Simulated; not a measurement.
Species: Db II. Configuration: [Rn] 5f14 6d2 7s2. Calculated with a radial shooting solver on a logarithmic mesh with Libxc functionals: Dirac Kohn-Sham, PBE, spin-unpolarised, spherical densities, finite nucleus; open shells fill j = l - 1/2 first; Fermi nuclear charge, rms radius 5.96 fm (estimated from 0.836 A^(1/3) + 0.57 fm).

Unscreened Slater integrals over Kohn-Sham orbitals (hartree). Large and small components are both included. Empty in this configuration: 6d5/2.

F0(6d3/2,6d3/2): 0.40935
F2(6d3/2,6d3/2): 0.21257
F0(6d3/2,7s1/2): 0.34281
G2(6d3/2,7s1/2): 0.12834
F0(6d3/2,5f7/2): 0.51891
F2(6d3/2,5f7/2): 0.15237
G3(6d3/2,5f7/2): 0.055879
G5(6d3/2,5f7/2): 0.042823
F0(6d3/2,5f5/2): 0.52065
F2(6d3/2,5f5/2): 0.14818
G1(6d3/2,5f5/2): 0.064510
G3(6d3/2,5f5/2): 0.051691
F0(6d3/2,6d5/2): 0.39421
F2(6d3/2,6d5/2): 0.20366
G2(6d3/2,6d5/2): 0.20286
G4(6d3/2,6d5/2): 0.13324
F0(7s1/2,7s1/2): 0.30852
F0(7s1/2,5f7/2): 0.39238
G3(7s1/2,5f7/2): 0.018529
F0(7s1/2,5f5/2): 0.39323
G3(7s1/2,5f5/2): 0.017611
F0(7s1/2,6d5/2): 0.33493
G2(7s1/2,6d5/2): 0.13853
F0(5f7/2,5f7/2): 0.99362
F2(5f7/2,5f7/2): 0.49668
F4(5f7/2,5f7/2): 0.32655
F6(5f7/2,5f7/2): 0.24077
F0(5f7/2,5f5/2): 1.0077
F2(5f7/2,5f5/2): 0.50389
F4(5f7/2,5f5/2): 0.33147
G2(5f7/2,5f5/2): 0.50276
G4(5f7/2,5f5/2): 0.33087
G6(5f7/2,5f5/2): 0.24406
F0(5f7/2,6d5/2): 0.48690
F2(5f7/2,6d5/2): 0.13256
F4(5f7/2,6d5/2): 0.064561
G1(5f7/2,6d5/2): 0.055862
G3(5f7/2,6d5/2): 0.044917
G5(5f7/2,6d5/2): 0.034683
F0(5f5/2,5f5/2): 1.0223
F2(5f5/2,5f5/2): 0.51189
F4(5f5/2,5f5/2): 0.33707
F0(5f5/2,6d5/2): 0.48834
F2(5f5/2,6d5/2): 0.12867
F4(5f5/2,6d5/2): 0.061633
G1(5f5/2,6d5/2): 0.050252
G3(5f5/2,6d5/2): 0.041386
G5(5f5/2,6d5/2): 0.032214
F0(6d5/2,6d5/2): 0.38078
F2(6d5/2,6d5/2): 0.19710
F4(6d5/2,6d5/2): 0.12924

The calculation behind this took 0.29 s on one thread (processor not recorded).
